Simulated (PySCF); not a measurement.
A species of formula C4H4F2O has this rotational fingerprint, computed with wB97X-D/def2-SVPD in PySCF (dipole) on a GFN2-xTB geometry, gas phase:

| Property | Result |
| --- | --- |
| Rotational constants | A = 3777, B = 1956, C = 1362 MHz |
| Dipole components | \|μa\| = 2.77 D, \|μb\| = 0.19 D, \|μc\| = 1.51 D |
| Inertial defect | -21.18 u·Å² |
| κ | -0.51 |

Problem. Which candidate fits, each taken in the one conformer that was computed?
A. `[CH3:1]/[C:2]([F:3])=[CH:4]/[C:5](=[O:6])[F:7]` with C2–C4–C5–O6 0°
B. `[CH3:1][O:2][C:3]1=[C:4]([F:5])[C@@H:6]1[F:7]` with C1–O2–C3–C4 -179°

Solution. B. It is COC1=C(F)[C@@H]1F, an asymmetric top, point group C1. The candidates at the same level (rigid rotor, commonest isotopes):

```tsv
SMILES	A (MHz)	B (MHz)	C (MHz)	μa (D)	μb (D)	μc (D)	Δ (u·Å²)	point group	rotor
COC1=C(F)[C@@H]1F	3777	1956	1362	2.77	0.19	1.51	-21.18	C1	asymmetric top
C/C(F)=C/C(=O)F	5813	1643	1291	4.13	3.05	0.00	-3.11	Cs	asymmetric top
```

`C/C(F)=C/C(=O)F` has A 54 % too high. No structure here is proved a minimum.

Time and hardware: of two timed runs behind this (TDDFT wB97X-D/def2-SVPD; inputs of 11 atoms), the shorter took 27 s of wall time and the longer 30 s, on one thread of Intel Xeon Platinum 8488C (where recorded). Some hosts were shared with other jobs, which can slow a run.
